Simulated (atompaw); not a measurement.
**Pseudopotential generation for F (Z = 9): PAW (atompaw), PBE, scalar-relativistic.**

- Element: fluorine (F)
- Generator: atompaw 4.2.0.5
- Type: PAW
- Functional: PBE
- Relativity: scalar-relativistic
- Frozen core: [He]
- Valence charge: 7
- Reference configuration: 2s2 2p5
- Partial waves: 2s (bound): rc 1.65 bohr; 2s channel at -1.7 Ry: rc 1.65 bohr; 2p (bound): rc 1.65 bohr; 2p channel at 0.4 Ry: rc 1.65 bohr
- Local potential: bessel scheme, radius 1.35 bohr
- Core correction: smooth core density matched at 0.95 bohr
- Augmentation charge: besselshape compensation charge, radius 1.55 bohr; PAW radius 1.65 bohr; waves and projectors: custom rrkj vanderbiltortho

All-electron outer shells of the reference configuration (PBE, scalar-relativistic, ld1.x):

```csv
shell,level (eV),outermost node (bohr),outermost maximum (bohr)
1s,-663.37,–,0.11
2s,-29.90,0.24,0.76
2p,-11.11,–,0.71
```

(1) Estimate the cutoffs (Ry, on a coarse ladder) from which the occupation-weighted sum of valence levels, in a spherical-Bessel basis at the reference potential, stays within 10 and 1 mRy of its value at 400 Ry.

(2) Does the potential have ghost states?

(3) Is the overlap operator S = 1 + Σ q|β⟩⟨β| positive definite (Bessel basis up to 400 Ry)?

(4) Which valence shell sets the plane-wave cutoff?

## Answers

(1) 25 Ry and 45 Ry.

(2) No extra level below or beside the all-electron valence levels (s, p, d, f tested).

(3) Yes: its lowest eigenvalue is 0.56 (s channel).

(4) 2p: its level needs 30 Ry to come within 1 mRy, against 18 Ry for 2s.

The atompaw run behind this took 1.1 s on one thread (processor not recorded).
